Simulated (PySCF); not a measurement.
**Working out the ionisation energy of At²⁺**

At²⁺ [Xe] 4f14 5d10 6s2 6p3 (4S) → At³⁺ [Xe] 4f14 5d10 6s2 6p2 (3P). All numbers are calculated (PySCF 2.14, scalar relativity by spin-free X2C-1e, in x2c-TZVPPall). Frozen: [Xe] 4f14 5d10. Energies in hartree (1 hartree = 27.21139 eV):

```json
{"part": "UHF", "At²⁺ (lower)": "-22866.208892", "At³⁺ (upper)": "-22865.170075"}
{"part": "CCSD correlation", "At²⁺ (lower)": "-0.061974", "At³⁺ (upper)": "-0.048625"}
{"part": "(T)", "At²⁺ (lower)": "-0.001303", "At³⁺ (upper)": "-0.000702"}
```

Q: What does Hartree-Fock give?

A: (-22865.170075) − (-22866.208892) = 1.038817 hartree = 28.268 eV.

Q: What do CCSD and CCSD(T) give?

A: The CCSD correlation energies differ by 0.013349 hartree = 0.363 eV and the triples by 0.000601 hartree = 0.016 eV, so CCSD gives 28.631 eV and CCSD(T) 28.647 eV.

Reference: 26.58 ± 0.05 eV (semi-empirical (NIST evaluation); NIST Atomic Spectra Database, ionization energies), between the lowest levels; spin-orbit coupling is absent from the calculation.

What remains against the reference includes basis incompleteness, the frozen core and higher excitations.
